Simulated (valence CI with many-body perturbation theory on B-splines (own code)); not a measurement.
# Energy levels of Cf⁸⁴⁺

Calculated by configuration interaction combined with many-body perturbation theory (CI+MBPT): four valence electrons over a frozen Dirac-Fock core [Ne], a basis of 11 s, 11 p, 10 d, 8 f, 5 g, 2 h functions for each j, with the one-electron correlation potential Σ1 (screened to all orders), the two-electron term Σ2, the three-electron term Σ3, Breit, model QED; selected single and double excitations, second order for the rest, scaled by the run's own slope (own B-spline code, finite nucleus).

The last digits are not significant, and no measured levels were compared; by estimate large intervals hold to a few tenths of a per cent, small ones and those within an open d or f shell to about a per cent. Among the levels kept, up to 600 cm⁻¹ of a level comes from second order outside the variational space, and about a tenth of that is noise between levels of different J, which matters for small intervals.

Levels 136 to 165 of 165, with energies above the lowest level, (3s^2 3p1/2^2) J=0. "Leading %" is the weight of the configuration and term that name the level; weights of strongly mixed levels are sums over their largest components and can fall short. In the jj column 3d3/2^4 stands for four electrons in 3d with j = 3/2. Lifetimes count E1, E2, E3, M1 and M2 decay at the calculated energies, and are blank where another channel may lead or the interval is too uncertain; long ones can be off by a factor of two.

```
No.  Configuration  Term  J  E (× 10³ cm⁻¹)  Leading %  Second component  Lifetime                  Leading jj
136          3p³3d   ³F°  2           41810         37    18 % 3p³3d ³D°   26.5 fs  3p1/2 3p3/2^2 3d3/2 (80 %)
137          3p³3d   ⁵D°  1           41873         39    37 % 3p³3d ³D°   22.2 fs  3p1/2 3p3/2^2 3d3/2 (89 %)
138          3p³3d   ⁵D°  0           41931         48    21 % 3p³3d ³P°   23.8 fs  3p1/2 3p3/2^2 3d3/2 (87 %)
139          3p³3d   ³F°  3           41980         32    29 % 3p³3d ³G°   20.0 fs  3p1/2 3p3/2^2 3d3/2 (92 %)
140          3p³3d   ³G°  4           41994         42    32 % 3p³3d ¹G°   23.7 fs  3p1/2 3p3/2^2 3d3/2 (83 %)
141        3s3p²3d    ³P  0           42067         69   26 % 3s3p²3d ¹S   84.0 fs     3s 3p3/2^2 3d5/2 (98 %)
142          3p³3d   ⁵D°  2           42141         19  12 % 3s3p3d² ⁵F°   19.5 fs  3p1/2 3p3/2^2 3d3/2 (51 %)
143        3s3p²3d    ³P  1           42144         44   18 % 3s3p²3d ³S   45.9 fs     3s 3p3/2^2 3d5/2 (99 %)
144        3s3p3d²   ⁵D°  1           42145         26  13 % 3s3p3d² ⁵F°   18.8 fs     3s 3p3/2 3d3/2^2 (67 %)
145        3s3p²3d    ³D  3           42156         41   20 % 3s3p²3d ¹F   56.5 fs     3s 3p3/2^2 3d5/2 (99 %)
146          3p³3d   ³D°  3           42213         13  12 % 3s3p3d² ⁵F°   23.1 fs     3s 3p3/2 3d3/2^2 (50 %)
147          3p³3d   ³F°  2           42232         57    16 % 3p³3d ¹D°   19.7 fs  3p1/2 3p3/2^2 3d3/2 (85 %)
148        3s3p3d²   ⁵D°  0           42320         65  20 % 3s3p3d² ³P°   14.9 fs     3s 3p3/2 3d3/2^2 (87 %)
149        3s3p²3d    ³P  2           42349         34   29 % 3s3p²3d ³D   64.3 fs     3s 3p3/2^2 3d5/2 (98 %)
150        3s3p²3d    ³D  3           42352         74    6 % 3s3p²3d ³F   27.6 fs     3s 3p3/2^2 3d5/2 (99 %)
151        3s3p²3d    ³F  4           42401         60   17 % 3s3p²3d ¹G   16.7 fs     3s 3p3/2^2 3d5/2 (99 %)
152        3s3p3d²   ⁵G°  3           42408         14  11 % 3s3p3d² ⁵F°   13.9 fs     3s 3p3/2 3d3/2^2 (67 %)
153        3s3p3d²   ³F°  4           42448         24  22 % 3s3p3d² ³G°   16.1 fs     3s 3p3/2 3d3/2^2 (83 %)
154          3p³3d   ³S°  1           42450         16    16 % 3p³3d ³P°   15.9 fs  3p1/2 3p3/2^2 3d3/2 (64 %)
155        3s3p3d²   ⁵F°  2           42473         15    12 % 3p³3d ³D°   15.3 fs     3s 3p3/2 3d3/2^2 (61 %)
156        3s3p²3d    ³D  3           42505         50   17 % 3s3p²3d ¹F   19.7 fs     3s 3p3/2^2 3d5/2 (99 %)
157        3s3p²3d    ¹D  2           42526         45   29 % 3s3p²3d ³D   30.7 fs     3s 3p3/2^2 3d5/2 (99 %)
158          3p³3d   ³D°  1           42562         20  16 % 3s3p3d² ⁵D°   12.0 fs  3p1/2 3p3/2^2 3d3/2 (68 %)
159        3s3p²3d    ¹P  1           42668         36   29 % 3s3p²3d ³P   18.0 fs     3s 3p3/2^2 3d5/2 (99 %)
160        3s3p3d²   ³P°  2           42736         25  14 % 3s3p3d² ⁵P°   12.4 fs     3s 3p3/2 3d3/2^2 (70 %)
161        3s3p²3d    ¹D  2           42804         34   26 % 3s3p²3d ³P   16.4 fs     3s 3p3/2^2 3d5/2 (98 %)
162        3s3p3d²   ³D°  1           42864         25  11 % 3s3p3d² ¹P°   9.71 fs     3s 3p3/2 3d3/2^2 (77 %)
163        3s3p3d²   ³F°  2           42871         38  14 % 3s3p3d² ¹D°   9.26 fs     3s 3p3/2 3d3/2^2 (84 %)
164        3s3p3d²   ³G°  3           42932         31  12 % 3s3p3d² ¹F°   8.83 fs     3s 3p3/2 3d3/2^2 (74 %)
165        3s3p3d²   ³P°  1           43249         19  16 % 3s3p3d² ¹P°   8.31 fs     3s 3p3/2 3d3/2^2 (77 %)
```

Time and hardware: the calculation behind this took 3.2 min on one thread of Intel Xeon Platinum 8175M (Skylake/Cascade Lake). The host was shared with other jobs, which can slow a run.
